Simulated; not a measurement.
Results of a calculation; reference values are marked as such.
Cm IV, 93 electrons, occupied as [Rn] 5f7. Code: a radial shooting solver on a logarithmic mesh with Libxc functionals. Model: non-relativistic Kohn-Sham, r2SCAN, spin-polarised, spherical densities, point nucleus; open shells are filled with parallel spins first (spin-orbit coupling, left out, can overturn this in heavy ions); meta-GGA in the generalised Kohn-Sham scheme; relativity is left out, which matters for an element this heavy.

Radial electron density D(r) = 4 pi r^2 rho(r):

```
   r/bohr * D(r) (the largest magnitude, 180, reaches the edge; | marks zero)
 0.002271 |       *
 0.002644 |         *
 0.003053 |            *
 0.003526 |               *
 0.004105 |                  *
 0.004741 |                     *
 0.005519 |                         *
 0.006374 |                             *
 0.007361 |                                *
  0.00857 |                                   *
 0.009897 |                                    *
  0.01152 |                                     *
  0.01331 |                                     *
  0.01537 |                                    *
  0.01789 |                                   *
  0.02066 |                                   *
  0.02405 |                                    *
  0.02778 |                                       *
  0.03234 |                                            *
  0.03735 |                                                 *
  0.04313 |                                                     *
  0.05021 |                                                      *
  0.05799 |                                                    *
  0.06751 |                                                *
  0.07796 |                                              *
  0.09004 |                                               *
   0.1048 |                                                   *
   0.1211 |                                                     *
   0.1409 |                                                  *
   0.1628 |                                           *
   0.1895 |                                    *
   0.2188 |                                   *
   0.2527 |                                      *
   0.2942 |                                        *
   0.3398 |                                   *
   0.3955 |                         *
   0.4568 |                *
   0.5276 |             *
   0.6142 |             *
   0.7093 |            *
   0.8257 |          *
   0.9536 |       *
    1.101 |     *
    1.282 |   *
    1.481 |  *
    1.724 |  *
    1.991 | *
    2.318 |*
    2.676 *
    3.091 *
    3.598 *
    4.156 *
    4.838 *
    5.587 *
```

D(r) has 5 maxima, at r = 0.0118, 0.0486, 0.121, 0.283, 0.655 bohr, and minima at 0.0200, 0.0799, 0.209, 0.562 bohr, inside which lie 1.91, 11.43, 30.95, 62.36 electrons.

Run time: the run behind this took 0.32 s of wall time on one thread (processor not recorded).
